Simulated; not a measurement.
The numbers below are computed, except where a source is named.
The argon ion Ar3.75+, 14.25 electrons, occupied as [Ne] 3s2 3p(up 1.75, down 0.5) (fractional occupations, a model configuration). Code: a radial shooting solver on a logarithmic mesh with Libxc functionals. Model: scalar-relativistic Kohn-Sham, PBE, spin-polarised, spherical densities, point nucleus.

Normalised radial functions P(r) = r R(r), r in bohr:

```
   r/bohr * 2p up, o 3s up (the largest magnitude, 1.58, reaches the edge; | marks zero, & curves that meet)
 0.009067                             * o
  0.01014                             * o
  0.01143                             *  o
  0.01279                             *  o
  0.01442                             |* o
  0.01626                             |* o
  0.01819                             |*  o
   0.0205                             |*  o
  0.02312                             |*  o
  0.02586                             | * o
  0.02916                             | * o
  0.03287                             |  * o
  0.03677                             |  * o
  0.04146                             |   *o
  0.04674                             |    &
  0.05228                             |    o*
  0.05895                             |   o  *
  0.06646                             |   o   *
  0.07434                             |   o    *
  0.08382                             |  o       *
   0.0945                             | o          *
   0.1057                             |o            *
   0.1192                            o|               *
   0.1333                           o |                 *
   0.1503                          o  |                   *
   0.1695                        o    |                     *
   0.1895                       o     |                       *
   0.2137                     o       |                         *
    0.241                     o       |                          *
   0.2695                    o        |                          *
   0.3039                    o        |                          *
   0.3426                     o       |                         *
   0.3832                       o     |                        *
   0.4321                         o   |                      *
   0.4872                            o|                   *
   0.5449                             | o              *
   0.6144                             |    o        *
   0.6927                             |        o *
   0.7748                             |       *   o
   0.8736                             |     *        o
    0.985                             |   *           o
    1.102                             |  *             o
    1.242                             | *              o
    1.389                             |*             o
    1.567                             *            o
    1.766                             *          o
    1.976                             *       o
    2.228                             *     o
    2.511                             *   o
    2.809                             * o
    3.167                             *o
    3.571                             *o
    3.994                             &
    4.504                             &
```

2p up: eigenvalue -293.21 eV, 0 radial nodes, <r> = 0.375 bohr, 90 % of the charge inside 0.621 bohr. 3s up: eigenvalue -78.486 eV, 2 radial nodes at r = 0.113, 0.511 bohr, <r> = 1.26 bohr, 90 % of the charge inside 1.86 bohr.

Time and hardware: the run behind this took 0.17 s on one thread (processor not recorded).
